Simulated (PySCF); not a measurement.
The same groups moved round the core (pyridine hydroxy+boryl). All species are isolated molecules in the gas phase. One relaxed conformer stands for each flexible species; it need not be the lowest. Strings in code marks are SMILES.

The S1 excitation (TDA) from two functionals at the same geometries (B3LYP-D3(BJ)/def2-SVP), both in PySCF: PBE-D3(BJ)/def2-TZVP and TPSSh-D3(BJ)/def2-TZVP. Excitations are Tamm–Dancoff values on a coarser integration grid. The basis has no diffuse functions, so Rydberg states are missing or too high.

```json
[
 {"species": "`Bc1cc(ccn1)O`", "PBE-D3(BJ)/def2-TZVP (eV)": "2.77", "TPSSh-D3(BJ)/def2-TZVP (eV)": "3.34"},
 {"species": "`Bc1ccc(O)cn1`", "PBE-D3(BJ)/def2-TZVP (eV)": "3.10", "TPSSh-D3(BJ)/def2-TZVP (eV)": "3.65"},
 {"species": "`c1c(O)nc(cc1)B`", "PBE-D3(BJ)/def2-TZVP (eV)": "3.15", "TPSSh-D3(BJ)/def2-TZVP (eV)": "3.66"},
 {"species": "`c1nc(O)c(cc1)B`", "PBE-D3(BJ)/def2-TZVP (eV)": "3.48", "TPSSh-D3(BJ)/def2-TZVP (eV)": "4.06"},
 {"species": "`Bc1cnccc1O`", "PBE-D3(BJ)/def2-TZVP (eV)": "3.01", "TPSSh-D3(BJ)/def2-TZVP (eV)": "3.66"},
 {"species": "`c1cc(O)c(nc1)B`", "PBE-D3(BJ)/def2-TZVP (eV)": "2.82", "TPSSh-D3(BJ)/def2-TZVP (eV)": "3.37"}
]
```

Over these rows, drawn at random from the members with no instability flagged (it was tested for open shells, ions and some series alone), PBE minus TPSSh-D3(BJ): mean -0.57 eV, from -0.65 eV to -0.51 eV.
